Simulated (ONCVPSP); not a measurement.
# revPBE ONCV dataset for Ga, scalar-relativistic all-electron reference.

ONCVPSP 4.0.1 input, shortened (lines: element, Z, core and valence counts, functional; n l f; lmax; l rc ep ncon nbas qcut; lloc lpopt rc5 dvloc0; l nproj debl; icmod fcfact rcfact), revPBE, scalar-relativistic:

```
  Ga 31.00    6    2  -102130      upf
    1    0    2.00
    2    0    2.00
    2    1    6.00
    3    0    2.00
    3    1    6.00
    3    2   10.00
    4    0    2.00
    4    1    1.00
    1
    0    0.60    0.00    3    8   13.20
    1    2.40    0.00    3    8    2.70
    4    5    0.55    0.00
    0    3    2.80
    1    2    0.70
    1    0.70    0.00
```

All-electron outer shells of the reference configuration (revPBE, scalar-relativistic, ld1.x):

| shell | level (eV) | outermost node (bohr) | outermost maximum (bohr) |
| --- | --- | --- | --- |
| 3p | -98.86 | 0.24 | 0.56 |
| 3d | -19.11 | – | 0.53 |
| 4s | -8.88 | 0.81 | 1.90 |
| 4p | -2.53 | 0.87 | 2.53 |

Task: Is a potential produced?

Result: No. ONCVPSP 4.0.1 stopped with "oncvpsp: lschvkbb ERROR 1 0 100": the bound-state solver with the separable projectors failed. The 4s radius of 0.60 bohr lies inside the outermost node of the all-electron wave at 0.81 bohr.

Run time: the ONCVPSP run behind this lasted 1.9 s of wall time on one thread (processor not recorded).
